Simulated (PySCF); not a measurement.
A PySCF script (with the pyscf-properties extension) for the NMR shieldings of SMILES CCC1=C(C)P1CO, C$_{6}$H$_{11}$OP, on a GFN2-xTB geometry:

```python
import basis_set_exchange as bse
import numpy as np
from pyscf import gto, dft
from pyscf.prop import nmr

atoms = """
C    -2.066018   -1.371857   -0.700366
C    -0.850006   -1.742267    0.143939
C    -0.165373   -0.541951    0.651409
C    -0.120466    0.764581    0.710999
C    -0.721322    2.053525    0.334585
P     1.266672    0.007046    1.667705
C     2.624775    0.045743    0.322190
O     2.373727    1.008835   -0.669451
H    -1.765066   -0.749780   -1.539915
H    -2.545348   -2.268975   -1.085558
H    -2.789233   -0.821114   -0.103425
H    -1.148950   -2.365938    0.992055
H    -0.142215   -2.325259   -0.453018
H    -0.645974    2.768043    1.153564
H    -1.769842    1.913443    0.073719
H    -0.201312    2.466362   -0.530585
H     2.655994   -0.921906   -0.185086
H     3.596236    0.210548    0.808007
H     2.403919    1.880170   -0.258346
"""
names = dict.fromkeys(["C", "P", "O", "H"], "pcSseg-1")
basis = {el: gto.basis.parse(bse.get_basis(n, elements=[el], fmt="nwchem")) for el, n in names.items()}
mol = gto.M(atom=atoms, basis=basis, charge=0, verbose=0)
mf = dft.RKS(mol, xc="PBE0")
mf.grids.level = 2
mf.grids.alignment = dft.numint.BLKSIZE   # the property module wants whole blocks of grid points
mf.conv_tol = 1e-9
mf.kernel()

calc = nmr.RKS(mf)   # GIAO
C = mf.mo_coeff
Co = C[:, mf.mo_occ > 0]
resp = mf.gen_response(singlet=True, hermi=2)
def vind(x):   # induced exchange potential for any number of trial vectors
    d = np.einsum("pi,xij,qj->xpq", C, 2 * x.reshape(-1, C.shape[1], Co.shape[1]), Co, optimize=True)
    return np.einsum("xpq,pi,qj->xij", resp(d - d.transpose(0, 2, 1)), C, Co, optimize=True).ravel()
mo1, _ = nmr.rhf.solve_mo1(calc, with_cphf=vind)
sigma = calc.kernel(mo1)
for i, s in enumerate(sigma):   # ppm
    w = np.linalg.eigvalsh((s + s.T) / 2)
    print("%2d %-2s iso %8.1f  s11 %8.1f  s22 %8.1f  s33 %8.1f" % (i, mol.atom_pure_symbol(i), w.mean(), *w))
```

Question: What are the results?

Answer: 
```
 0 C  iso    170.9  s11    159.0  s22    168.0  s33    185.8
 1 C  iso    159.7  s11    149.7  s22    155.8  s33    173.6
 2 C  iso     58.0  s11    -69.2  s22     88.6  s33    154.5
 3 C  iso     63.1  s11    -74.0  s22     98.7  s33    164.7
 4 C  iso    169.2  s11    154.1  s22    165.7  s33    187.8
 5 P  iso    502.5  s11    206.4  s22    296.1  s33   1005.1
 6 C  iso    118.2  s11     82.9  s22    118.5  s33    153.2
 7 O  iso    303.0  s11    233.1  s22    301.2  s33    374.6
 8 H  iso     30.1  s11     26.1  s22     29.4  s33     34.7
 9 H  iso     30.3  s11     25.4  s22     27.5  s33     38.0
10 H  iso     30.2  s11     26.4  s22     29.0  s33     35.2
11 H  iso     28.9  s11     23.8  s22     27.9  s33     35.0
12 H  iso     28.9  s11     23.8  s22     28.3  s33     34.5
13 H  iso     29.3  s11     24.8  s22     27.5  s33     35.7
14 H  iso     28.8  s11     23.0  s22     28.8  s33     34.6
15 H  iso     29.1  s11     24.5  s22     27.9  s33     34.9
16 H  iso     28.5  s11     23.8  s22     28.7  s33     32.9
17 H  iso     28.2  s11     23.1  s22     28.4  s33     33.3
18 H  iso     32.6  s11     26.0  s22     29.2  s33     42.7
```

These numbers come from an equivalent density-fitted implementation of the same equations, which agrees with the script to about 0.01 ppm for H and up to a few tenths of a ppm for heavy atoms, so last digits may differ.

Size and cost of the density-fitted run: 198 basis functions, 34 s wall time on 1 thread of an Arm Neoverse V1, shared host; peak memory 0.91 GiB.
